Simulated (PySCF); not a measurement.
MgO (SMILES [O]=[Mg]), singlet, at a GFN2-xTB geometry (such geometries of metal compounds can be far from the true shape).

Here is a job for PySCF.
```python
from pyscf import gto, scf, dft

mol = gto.M(
    atom='''
Mg   -0.00000000   -0.00000000   -0.65696814
O     0.00000000    0.00000000    0.98545221
''',
    basis='cc-pvqz',
    verbose=4,
)

mf = dft.RKS(mol)
mf.xc = 'pbe0'
mf = mf.density_fit(auxbasis='def2-universal-jkfit')
mf.kernel()
```

**Question.** What dipole moment does PySCF with DF-PBE0/cc-pVQZ give?

**Answer.** 7.28 D

**Question.** What is the computed Mulliken (on the basis functions themselves) charges in atom order (DF-PBE0/cc-pVQZ)?

**Answer.** Mg1 0.60, O2 -0.60

**Question.** Predict the HOMO-LUMO gap from DF-PBE0/cc-pVQZ.

**Answer.** 2.73 eV

**Question.** Give the total energy at the level DF-PBE0/cc-pVQZ.

**Answer.** -275.0600 Eh
